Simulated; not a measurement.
Reactions of AlH$_{5}$S$_{2}$Si (`[SiH3][S][AlH][SH]`).

Computed with an electronic-structure code on PBE0-D4/def2-TZVP structures; ΔE is electronic, products minus reactants. CBS: MP2 limit from def2 TZ/QZ plus the TZ coupled-cluster correction, frozen cores. This one scheme is used for every species. Functionals use def2-TZVPP. For Sc, Se outer-core shells are correlated without core-valence functions, which leaves a few kJ/mol of doubt a bond. Scalar relativity is left out up to krypton. One conformer a species, not always the lowest. Close contacts that the SMILES don't draw, and that count in the energies: H···Al 1.94 Å in `CB[Se][AlH][SH]`.

```
                                                                               reaction  MP2/CBS(def2) (eV)  ωB97M-V (eV)  CCSD(T)/CBS(def2) (eV)
                 `[SiH3][S][AlH][SH]` + `NC[SiH3]` → `[SiH3]C[NH][AlH][SH]` + `[SiH3]S`                0.36          0.31                    0.33
             `[SiH3][S][AlH][SH]` + `O[SiH](F)F` → `F[SiH](F)O[SiH3]` + `[SH][AlH][SH]`               -0.39         -0.43                   -0.43
             `[SiH3][S][AlH][SH]` + `OC(O)=[Se]` → `OC(=[Se])O[SiH3]` + `[SH][AlH][SH]`               -0.22         -0.22                   -0.24
`[SiH3][S][AlH][SH]` + `[OH][Sc]([F])[Cl]` → `[F][Sc]([Cl])[O][SiH3]` + `[SH][AlH][SH]`               -0.46         -0.46                   -0.50
              `[SiH3][S][AlH][SH]` + `CC(F)[SiH3]` → `[SiH3][AlH][SH]` + `CC(F)S[SiH3]`                1.51          1.43                    1.40
                            `[SiH3][S][AlH][SH]` + `C=N` → `C=[N][AlH][SH]` + `[SiH3]S`                0.56          0.49                    0.54
                             `[SiH3][S][AlH][SH]` + `BN` → `BN[SiH3]` + `[SH][AlH][SH]`                0.29          0.25                    0.25
               `[SiH3][S][AlH][SH]` + `C[SiH2]C=O` → `[AlH2][S][SiH3]` + `C[SiH](S)C=O`                0.54          0.52                    0.55
                                   `[SiH3][S][AlH][SH]` + H₂ → `[AlH2][SH]` + `[SiH3]S`                1.22          1.04                    1.10
                    `[SiH3][S][AlH][SH]` + `CB[Se]CF` → `CB[Se][AlH][SH]` + `FCS[SiH3]`                0.02          0.06                    0.05
```

Largest T1 diagnostic: 0.016, for `OC(=[Se])O[SiH3]`.

Wall-clock times of runs on species here (2 to 13 atoms): PBE0-D4/def2-TZVPP single point (26 runs), 0.05 to 6.5 s each on 2 to 4 threads; wB97M-V/def2-TZVPP single point (26 runs), 0.15 to 23 s each on 2 to 4 threads; PBE0-D4/def2-TZVP relaxation (26 runs), 0.15 to 80 s each on 2 to 4 threads, plus one NVIDIA H100 GPU for one of the runs; PBE0-D4/def2-TZVP vibrational analysis (20 runs), 0.15 s to 3.4 min each on 2 to 4 threads, plus one NVIDIA H100 GPU for one of the runs. They ran on various AMD EPYC, Arm Neoverse and Intel Xeon processors (where recorded). Some hosts and some GPUs were shared with other jobs. The program was a development build.
